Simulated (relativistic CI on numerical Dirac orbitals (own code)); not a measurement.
Electric-dipole lines of Lr XCIII

Calculated at this level of theory: Dirac-Coulomb-Breit CI, separate exchange-only KLI orbitals for each configuration, a model potential for QED, unscaled Slater integrals (own radial code, finite nucleus).

Configurations in the expansion (outside the closed core [Ne]): 3s, 3p, 3d, 4s, 4p, 4d, 4f, 5s, 5p, 5d, 5f, 5g, 6s, 6p, 6d. Levels of other configurations are missing.

```tsv
λ vac (nm)	Lower	Upper	A (s⁻¹)	gf	Branching (%)
0.13834	3d 2D_3/2 [4]	5f 2F°_5/2 [18]	3.71e+14	6.38e-01	62.6
0.14390	3d 2D_5/2 [5]	5f 2F°_7/2 [19]	3.60e+14	8.94e-01	65.0
0.19078	3p 2P°_3/2 [3]	4d 2D_5/2 [10]	5.13e+14	1.68e+00	98.9
0.19781	3d 2D_3/2 [4]	4f 2F°_5/2 [11]	1.04e+15	3.67e+00	93.0
0.20812	3d 2D_5/2 [5]	4f 2F°_7/2 [12]	1.05e+15	5.45e+00	99.5
0.41448	4p 2P°_3/2 [8]	5d 2D_5/2 [17]	1.01e+14	1.55e+00	26.5
0.42602	4d 2D_3/2 [9]	5f 2F°_5/2 [18]	1.82e+14	2.98e+00	30.8
0.44564	4d 2D_5/2 [10]	5f 2F°_7/2 [19]	1.93e+14	4.59e+00	34.8
0.45327	4f 2F°_5/2 [11]	5g 2G_7/2 [20]	3.15e+14	7.76e+00	94.2
0.46191	4f 2F°_7/2 [12]	5g 2G_9/2 [21]	3.18e+14	1.02e+01	97.6
0.51587	4p 2P°_3/2 [8]	5s 2S_1/2 [13]	9.96e+13	7.95e-01	33.1
0.55913	3p 2P°_1/2 [2]	3d 2D_3/2 [4]	3.92e+13	7.34e-01	99.9
0.56033	3s 2S_1/2 [1]	3p 2P°_3/2 [3]	5.32e+13	1.00e+00	99.9
0.76750	5p 2P°_3/2 [15]	6d 2D_5/2 [26]	2.88e+13	1.52e+00	11.2
1.3736	4s 2S_1/2 [6]	4p 2P°_3/2 [8]	1.26e+13	1.42e+00	8.5
1.3822	4p 2P°_1/2 [7]	4d 2D_3/2 [9]	1.11e+13	1.27e+00	2.5
2.7508	5s 2S_1/2 [13]	5p 2P°_3/2 [15]	4.02e+12	1.82e+00	3.1
2.7720	5p 2P°_1/2 [14]	5d 2D_3/2 [16]	3.77e+12	1.74e+00	1.1
4.8434	6s 2S_1/2 [22]	6p 2P°_3/2 [24]	1.57e+12	2.21e+00	1.6
4.8807	6p 2P°_1/2 [23]	6d 2D_3/2 [25]	1.52e+12	2.17e+00	0.6
```

Terms are leading LS components. Brackets give the number of a level in order of energy, since labels repeat. The list gives strong lines, with weight on those to low levels, without lines whose two gauges differ by over a factor of 2.5. Levels whose partners in the same complex of configurations lie outside the list can be far off, and so can their lines. Rates are taken at the computed energies, electric ones in the length gauge.

At this charge energies of transitions that change n are usually good to better than 1 %, and those within a shell (Δn = 0) to a few per cent.

The run behind this took 0.4 s of wall time on one thread (processor not recorded).
